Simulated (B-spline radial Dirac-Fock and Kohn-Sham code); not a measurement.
## EELS cross sections of the Np N2 (4p1/2) edge

System: neutral neptunium, configuration [Rn] 5f4 6d1 7s2. These are calculated numbers from an atomic code on a B-spline grid; the model is the first Born approximation with generalised oscillator strengths from a Dirac-Hartree-Slater potential (longitudinal and transverse terms; continuum final states only, so no white lines or fine structure). The edge is taken at 1328.0 eV (tabulated value).

The run's input, task.json:

```json
{"items": [{
  "Z": 93,
  "q": 0,
  "cfg": [[1, 0, 2], [2, 0, 2], [2, 1, 6], [3, 0, 2], [3, 1, 6], [3, 2, 10], [4, 0, 2], [4, 1, 6], [4, 2, 10], [4, 3, 14], [5, 0, 2], [5, 1, 6], [5, 2, 10], [5, 3, 4], [6, 0, 2], [6, 1, 6], [6, 2, 1], [7, 0, 2]],
  "A": 237,
  "rrms": 5.7436,
  "do": "eels",
  "beams": [[60, 5], [80, 5], [80, 10], [80, 20], [80, 50], [80, 100], [100, 5], [100, 10], [100, 20], [120, 50], [120, 100], [200, 50], [300, 20], [300, 50]],
  "edges": {"N2": 1328.0}
}]}
```

Run with: `python xray2_run.py task.json out`

Generalised oscillator strength df/dE of the whole subshell in 10⁻³ per eV, against momentum transfer:

```
q (1/a₀)  6 eV above  30 eV above  50 eV above  100 eV above
  0.0400       0.202        0.205        0.202         0.202
  0.0527       0.202        0.205        0.202         0.202
  0.0695       0.202        0.205        0.202         0.202
  0.0916       0.202        0.205        0.203         0.202
   0.121       0.202        0.205        0.203         0.202
   0.159       0.202        0.205        0.203         0.202
   0.210       0.202        0.205        0.203         0.202
   0.277       0.202        0.206        0.203         0.203
   0.365       0.202        0.206        0.204         0.203
   0.481       0.202        0.207        0.204         0.204
   0.634       0.202        0.208        0.206         0.205
   0.836       0.203        0.210        0.208         0.208
    1.10       0.204        0.213        0.212         0.212
    1.45       0.206        0.219        0.219         0.220
    1.91       0.210        0.228        0.229         0.234
    2.52       0.220        0.241        0.244         0.257
    3.33       0.239        0.259        0.266         0.295
    4.39       0.275        0.284        0.295         0.352
    5.78       0.324        0.322        0.334         0.418
    7.62       0.339        0.349        0.359         0.444
    10.0       0.254        0.292        0.300         0.356
    13.2       0.117        0.148        0.153         0.175
    17.5      0.0295       0.0410       0.0424        0.0468
    23.0     0.00353      0.00653      0.00683       0.00726
    30.3    0.000802      0.00117      0.00121       0.00126
    40.0    0.000249     0.000335     0.000345      0.000356
```

As q goes to zero the values tend to the optical oscillator strength. At 100 eV above the edge the largest value on this grid is at q = 7.62 per a₀; a free electron at rest would take up the loss of 1428 eV at q = 10.2 per a₀, where the Bethe ridge forms once the loss is well above the edge energy.
